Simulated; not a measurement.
Harmonic frequencies (cm⁻¹) at PBE0-D4/def2-TZVP from the program: 198, 281, 394, 476, 550, 612, 658, 687, 783, 821, 880, 924, 969, 1001, 1129, 1167, 1248, 1356, 1409, 1652, 2256, 2283, 3051, 3135, 3221, 3508, 3607.

Each molecule was computed in one conformer, which needn't be the lowest.

Question: Which molecule is it?
A. `C=C(N)[SiH3]`
B. `[AlH2][CH2]C[TeH]`
C. `NC1C[SiH2]1`
D. `C1C[SiH2]N1`

Answer: C.

Wall-clock times of runs on species here: PBE0-D4/def2-TZVP vibrational analysis (4 runs), 2.3 to 3.3 min each. They ran on 2 to 4 threads of various AMD EPYC and Arm Neoverse processors. Shared hosts; development build.
